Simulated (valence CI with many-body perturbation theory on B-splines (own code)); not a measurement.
The numbers below are computed, except where a source is named.
Sensitivity of CI+MBPT for Es XXIX

Method: relativistic CI+MBPT: three valence electrons over a frozen Dirac-Fock core [Xe] 4f14, a basis of 6 s, 6 p, 5 d, 5 f, 1 g functions for each j, with the one-electron correlation potential Σ1 (screened to all orders), the two-electron term Σ2, the three-electron term Σ3, Breit, model QED; selected single and double excitations, second order for the rest, scaled by the run's own slope (own B-spline code, finite nucleus).

The last digits are not significant, and no measured levels were compared; by estimate large intervals hold to a few tenths of a per cent, small ones and those within an open d or f shell to about a per cent. Only levels of the ground parity were solved; by the run's estimate the other parity begins above the list, which can be wrong where configurations are misplaced.

The reference run has the lowest level (5d3/2^3) J=3/2 and an ionisation energy of 825.630 eV. Its largest variational space holds 2333 state functions.

Levels are named by their leading jj configuration (3d3/2^4 stands for four electrons in 3d with j = 3/2), which in mixed levels can hold well under half, so a name can repeat and another be missing. Letters in brackets count levels of one name in rising energy.

Changed runs:
A. correlating orbitals by l 3 3 3 3 1 → 5 5 2 0 0
B. orbitals per symmetry with explicit Σ2 and valence Breit (the others get mean screening factors) 5 → 3; selection threshold (hartree) 2e-08 → 1e-05
C. scale of Σ1 1 → 0; scale of Σ2 1 → 0; three-electron term on → off
D. correlating orbitals by l 3 3 3 3 1 → 0 0 0 0 0 (bad on purpose)

Excitation energies of the reference run in cm⁻¹, and shifts in cm⁻¹:

```tsv
Level	Reference	A	B	C	D
(5d3/2^2 5d5/2) J=5/2 [a]	126788	-424	+8.0	-1949	-516
(5d3/2^2 5d5/2) J=3/2	138377	-14	-10	-1672	-70
(5d3/2^2 5d5/2) J=7/2	148646	+181	+10	-590	+156
(5d3/2^2 5d5/2) J=9/2	149479	+359	+8.0	+30	+351
(5d3/2^2 5d5/2) J=1/2	149522	+251	-16	-1452	+224
(5d3/2^2 5d5/2) J=5/2 [b]	195700	+849	+5.2	-100	+928
(5d3/2 5d5/2^2) J=7/2 [a]	272767	-258	+27	-3686	-341
(5d3/2 5d5/2^2) J=9/2	283196	-7.5	+19	-2913	-75
(5d3/2 5d5/2^2) J=3/2 [a]	291408	+41	+27	-4095	+15
(5d3/2 5d5/2^2) J=1/2	297360	+422	+5.0	-4093	+425
(5d3/2 5d5/2^2) J=5/2 [a]	299527	+303	+15	-2128	+274
(5d3/2 5d5/2^2) J=11/2	303187	+658	+12	-1159	+658
Ionisation energy (eV)	825.630	-0.093	+0.018	-3.605	-0.097
```

Time and hardware: 5 timed runs behind this needed 36 to 52 s of wall time each (median 47 s), on one thread of Arm Neoverse V1. The hosts were shared, so the times are rough.
